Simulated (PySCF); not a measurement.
# MSi for M along the sixth-period p block

PBE with double-zeta basis sets in PySCF, for the lowest determinant that a PBE0 search found; no spin–orbit coupling. De refers to high-spin ground-configuration atoms. A positive dipole means M(−)Si(+).

```json
{"M": "Tl", "basis": "def2-SVP", "state (unpaired electrons)": "quartet (σ ↑, π ↑↑)", "Re (Å)": "2.707", "ωe (cm⁻¹)": "224", "De (eV)": "2.37", "μ (D)": "-2.23"}
{"M": "Pb", "basis": "def2-SVP", "state (unpaired electrons)": "triplet (π ↑↑)", "Re (Å)": "2.637", "ωe (cm⁻¹)": "300", "De (eV)": "2.82", "μ (D)": "-1.52"}
{"M": "Bi", "basis": "def2-SVP", "state (unpaired electrons)": "doublet (π ↑)", "Re (Å)": "2.498", "ωe (cm⁻¹)": "366", "De (eV)": "2.86", "μ (D)": "-0.73"}
{"M": "At", "basis": "cc-pV(D+d)Z/cc-pVDZ-PP", "state (unpaired electrons)": "doublet (π ↑)", "Re (Å)": "2.572", "ωe (cm⁻¹)": "322", "De (eV)": "3.20", "μ (D)": "0.17"}
```

The shortest bond is that of SiBi (2.498 Å), the longest that of TlSi (2.707 Å). SiAt is bound most strongly (3.20 eV) and TlSi least (2.37 eV).

The rows differ in basis set, which adds steps of its own.

The state changes along the series, so neighbouring rows are not always alike in their bonding.

These are scalar-relativistic numbers at best; spin–orbit coupling would shift them, the dissociation energy most. States were picked by a PBE0 search and need not be the measured ground states.
